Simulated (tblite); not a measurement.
Record of a relaxation.

Compound: C6H13BSi.
Numbering: `[CH:1]#[C:2][CH2:3][C@@:4]([CH3:5])([SiH3:6])[BH:7][CH3:8]` (hydrogens: H9 on C1; H10, H11 on C3; H12, H13, H14 on C5; H15, H16, H17 on Si6; H18 on B7; H19, H20, H21 on C8)

Computed with GFN2-xTB (tblite), gas phase: L-BFGS steps from a force-field or distance-geometry start until the largest atomic force falls under 0.01 eV/Å. 6 of its 116 geometries are shown.

Step 0: E = -607.9855 eV, largest atomic force 0.928 eV/Å
```
atom  x, y, z in Å  |  force x, y, z in eV/Å
C1      1.667    2.558    1.239   -0.218  -0.494  -0.035
C2      1.218    1.441    1.213    0.004  -0.197   0.031
C3      0.699    0.060    1.205   -0.278   0.530   0.045
C4      0.256   -0.391   -0.222   -0.315   0.867  -0.099
C5      1.464   -0.429   -1.162    0.553   0.026  -0.468
Si6    -0.439   -2.152   -0.096   -0.173  -0.385   0.275
B7     -0.900    0.550   -0.832    0.195  -0.043   0.544
C8     -2.273    0.821   -0.073    0.308  -0.232   0.144
H9      2.046    3.544    1.255   -0.111  -0.274  -0.015
H10     1.472   -0.616    1.601   -0.097   0.186  -0.143
H11    -0.171    0.015    1.906    0.526   0.076  -0.453
H12     1.170   -0.825   -2.167    0.265   0.340   0.810
H13     1.879    0.593   -1.304   -0.202  -0.672   0.083
H14     2.275   -1.077   -0.765   -0.437   0.373  -0.236
H15    -1.572   -2.177    0.843    0.099  -0.068  -0.051
H16    -0.882   -2.598   -1.409   -0.047  -0.077  -0.141
H17     0.618   -3.054    0.400   -0.081   0.091  -0.029
H18    -0.717    1.093   -1.858   -0.060  -0.138  -0.030
H19    -2.331    0.255    0.882   -0.203   0.513  -0.581
H20    -3.113    0.500   -0.724    0.395   0.357   0.498
H21    -2.376    1.907    0.142   -0.122  -0.779  -0.150
```

Step 23: E = -608.1482 eV, largest atomic force 0.104 eV/Å
```
atom  x, y, z in Å  |  force x, y, z in eV/Å
C1      1.641    2.514    1.202   -0.010  -0.001   0.003
C2      1.201    1.401    1.204    0.010   0.040   0.003
C3      0.676    0.053    1.179   -0.036   0.008  -0.018
C4      0.243   -0.345   -0.250    0.020  -0.102  -0.007
C5      1.504   -0.402   -1.126    0.008   0.030  -0.017
Si6    -0.456   -2.140   -0.124   -0.030  -0.070   0.007
B7     -0.916    0.536   -0.838    0.067  -0.019   0.035
C8     -2.235    0.842   -0.035   -0.007  -0.008  -0.011
H9      2.018    3.491    1.212    0.018   0.040  -0.002
H10     1.458   -0.626    1.542   -0.069   0.013   0.004
H11    -0.172    0.004    1.867    0.006  -0.028   0.014
H12     1.281   -0.748   -2.134   -0.058   0.028   0.042
H13     1.945    0.591   -1.200    0.038   0.003  -0.010
H14     2.255   -1.073   -0.701   -0.047   0.046  -0.009
H15    -1.569   -2.220    0.829    0.048   0.019  -0.025
H16    -0.913   -2.626   -1.429    0.048   0.021   0.020
H17     0.646   -2.976    0.379   -0.064   0.019  -0.048
H18    -0.844    0.938   -1.940    0.007  -0.053  -0.015
H19    -2.320    0.335    0.923    0.004   0.036   0.012
H20    -3.100    0.559   -0.636   -0.026  -0.025   0.010
H21    -2.354    1.910    0.146    0.072   0.005   0.010
```

Step 46: E = -608.1763 eV, largest atomic force 0.037 eV/Å
```
atom  x, y, z in Å  |  force x, y, z in eV/Å
C1      1.600    2.515    1.193   -0.013  -0.011   0.000
C2      1.153    1.405    1.215    0.011   0.003   0.028
C3      0.634    0.052    1.198    0.001   0.002  -0.005
C4      0.252   -0.360   -0.239    0.008   0.000  -0.001
C5      1.522   -0.365   -1.100   -0.011  -0.004  -0.007
Si6    -0.435   -2.167   -0.171    0.006   0.035  -0.010
B7     -0.953    0.417   -0.858    0.018  -0.012  -0.011
C8     -2.187    0.894   -0.004    0.003  -0.001  -0.012
H9      1.985    3.491    1.182   -0.013  -0.002   0.012
H10     1.401   -0.620    1.603   -0.001   0.008  -0.026
H11    -0.237    0.002    1.856    0.021   0.005   0.013
H12     1.290   -0.634   -2.128    0.010  -0.018  -0.003
H13     1.974    0.627   -1.104   -0.021  -0.005  -0.004
H14     2.267   -1.066   -0.721   -0.025   0.001   0.006
H15    -1.555   -2.251    0.769   -0.001  -0.016   0.011
H16    -0.871   -2.607   -1.495    0.009  -0.022  -0.011
H17     0.656   -3.026    0.302    0.008   0.003   0.006
H18    -0.981    0.589   -2.020    0.001   0.001   0.005
H19    -2.230    0.483    1.002   -0.019   0.020   0.002
H20    -3.127    0.658   -0.501   -0.014   0.004   0.005
H21    -2.168    1.979    0.095    0.022   0.009   0.004
```

Step 69: E = -608.1841 eV, largest atomic force 0.052 eV/Å
```
atom  x, y, z in Å  |  force x, y, z in eV/Å
C1      1.538    2.522    1.241   -0.013  -0.005   0.002
C2      1.119    1.400    1.229    0.001  -0.003  -0.008
C3      0.638    0.034    1.189    0.006   0.012   0.009
C4      0.236   -0.377   -0.242    0.016   0.015   0.029
C5      1.495   -0.375   -1.116    0.011  -0.001  -0.014
Si6    -0.407   -2.199   -0.172   -0.009   0.000  -0.001
B7     -0.979    0.381   -0.863    0.010  -0.025   0.044
C8     -2.160    0.971   -0.007   -0.007   0.003   0.010
H9      1.898    3.507    1.263   -0.016  -0.013  -0.003
H10     1.438   -0.619    1.558   -0.018  -0.002   0.000
H11    -0.210   -0.056    1.874    0.001  -0.004  -0.018
H12     1.266   -0.688   -2.132   -0.007   0.002  -0.031
H13     1.919    0.627   -1.157    0.005   0.015  -0.001
H14     2.258   -1.045   -0.719    0.017  -0.001   0.008
H15    -1.541   -2.315    0.746    0.002  -0.004   0.008
H16    -0.793   -2.662   -1.504   -0.003  -0.016   0.000
H17     0.709   -3.015    0.321   -0.014  -0.002   0.013
H18    -1.044    0.463   -2.032   -0.001   0.021  -0.032
H19    -2.225    0.603    1.014    0.023  -0.016  -0.005
H20    -3.127    0.810   -0.481   -0.019   0.006  -0.006
H21    -2.037    2.052    0.061    0.014   0.017  -0.003
```

Step 92: E = -608.1872 eV, largest atomic force 0.028 eV/Å
```
atom  x, y, z in Å  |  force x, y, z in eV/Å
C1      1.472    2.524    1.248   -0.007  -0.016   0.005
C2      1.091    1.390    1.226   -0.004   0.016   0.006
C3      0.635    0.016    1.179    0.001   0.006  -0.012
C4      0.237   -0.394   -0.254    0.008  -0.005  -0.013
C5      1.493   -0.376   -1.135    0.015  -0.003   0.005
Si6    -0.400   -2.218   -0.166    0.004   0.005  -0.007
B7     -0.977    0.369   -0.869   -0.011   0.021  -0.006
C8     -2.124    1.004    0.001   -0.018   0.016   0.005
H9      1.805    3.519    1.282   -0.007  -0.008  -0.010
H10     1.443   -0.629    1.545   -0.013   0.013   0.006
H11    -0.216   -0.090    1.857    0.026  -0.004   0.009
H12     1.265   -0.692   -2.151   -0.001   0.001   0.020
H13     1.901    0.634   -1.177   -0.004  -0.008  -0.002
H14     2.268   -1.031   -0.736    0.008  -0.012  -0.012
H15    -1.545   -2.314    0.742   -0.004  -0.005   0.004
H16    -0.770   -2.718   -1.490    0.005   0.005   0.001
H17     0.706   -3.022    0.367   -0.007   0.001  -0.001
H18    -1.055    0.446   -2.039   -0.002  -0.001  -0.001
H19    -2.191    0.625    1.019   -0.013  -0.013   0.001
H20    -3.105    0.901   -0.461    0.012   0.001   0.009
H21    -1.941    2.076    0.084    0.011  -0.009  -0.006
```

Step 115: E = -608.1901 eV, largest atomic force 0.007 eV/Å
```
atom  x, y, z in Å  |  force x, y, z in eV/Å
C1      1.368    2.555    1.221    0.002   0.002   0.001
C2      1.045    1.403    1.214    0.003  -0.004   0.001
C3      0.652    0.010    1.171    0.000   0.001   0.001
C4      0.246   -0.407   -0.257   -0.001   0.001   0.001
C5      1.501   -0.406   -1.140   -0.001   0.001   0.000
Si6    -0.409   -2.223   -0.167    0.000   0.000   0.000
B7     -0.963    0.372   -0.865   -0.001  -0.001  -0.003
C8     -2.086    1.023    0.025    0.001  -0.002  -0.001
H9      1.649    3.566    1.240    0.001   0.000   0.001
H10     1.493   -0.601    1.518   -0.001   0.001   0.002
H11    -0.177   -0.137    1.869   -0.001   0.002  -0.001
H12     1.262   -0.693   -2.161   -0.003  -0.002   0.001
H13     1.937    0.593   -1.162   -0.001   0.001  -0.001
H14     2.259   -1.093   -0.760    0.001   0.002   0.000
H15    -1.583   -2.307    0.706    0.001   0.001   0.001
H16    -0.740   -2.727   -1.499    0.000  -0.002   0.000
H17     0.671   -3.034    0.407    0.001   0.001  -0.001
H18    -1.049    0.452   -2.034   -0.001  -0.002  -0.007
H19    -2.205    0.570    1.006   -0.001  -0.003   0.000
H20    -3.061    1.036   -0.459   -0.001   0.002  -0.004
H21    -1.816    2.066    0.199    0.001   0.001   0.007
```

**Question.** Summarise the path.

**Answer.** The energy falls by 19.74 kJ/mol from step 0 to step 115; nine tenths of that is first reached at step 36. It falls at every step. The largest force goes from 0.928 to 0.007 eV/Å. Among the bonds C4–B7 changes most, from 1.611 to 1.562 Å; the atoms move by 0.306 Å rms after alignment.

What follows is the cost of the whole relaxation. Time: 1.6 s of wall time. Hardware: one thread, Arm Neoverse N1 (aarch64), no GPU, shared host with 64 logical CPUs at a one-minute load of 59.
